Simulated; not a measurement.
Results of a calculation; reference values are marked as such.
Br+, 34 electrons, occupied as [Ar] 3d9.75 4s2 4p4 4d0.25 (fractional occupations, a model configuration).

Code: a radial shooting solver on a logarithmic mesh with Libxc functionals. Model: scalar-relativistic Kohn-Sham, SCAN, spin-unpolarised, spherical densities, finite nucleus; meta-GGA in the generalised Kohn-Sham scheme; Fermi nuclear charge, rms radius 4.1629 fm.

Energy parts (hartree):
part                       energy
total                 -2605.87134
kinetic                2662.38026
electron-nucleus      -6264.83022
Hartree                1088.70632
exchange-correlation    -92.12769

Orbitals (lengths in bohr, moments of r in powers of bohr; r(max) is where P^2 peaks; r(90%) holds 90 % of the orbital's charge):
orbital  occ.  eigenvalue (hartree)     <r^2>  r(90%)      <r>   r(max)
1s          2             -491.3239  0.002462  0.0765  0.04275  0.02792
2s          2             -64.86335   0.04228   0.293   0.1893   0.1590
2p          6             -57.18982   0.03351   0.270   0.1654   0.1275
3s          2              -9.57010    0.3464   0.816   0.5489   0.4831
3p          6              -7.11391    0.3690   0.856   0.5615   0.4805
3d       9.75              -3.07793    0.4228   0.960   0.5847   0.4310
4s          2              -1.21343     2.979    2.39    1.617    1.395
4p          4              -0.70575     4.207    2.88    1.909    1.592
4d       0.25              -0.13393     22.32    7.05    4.250    2.878

The highest occupied level is 4d at -3.645 eV. The density falls to 0.001 e/bohr^3 at r = 3.87 bohr. The electron density at the nucleus is 4.496e+04 e/bohr^3 (large components only). Summed over all electrons, <r^2> = 35.69 bohr^2, which gives a Langevin (diamagnetic) susceptibility term of -28.3 x 10^-6 cm^3/mol.

The run behind this took 0.15 s of wall time on one thread (processor not recorded).
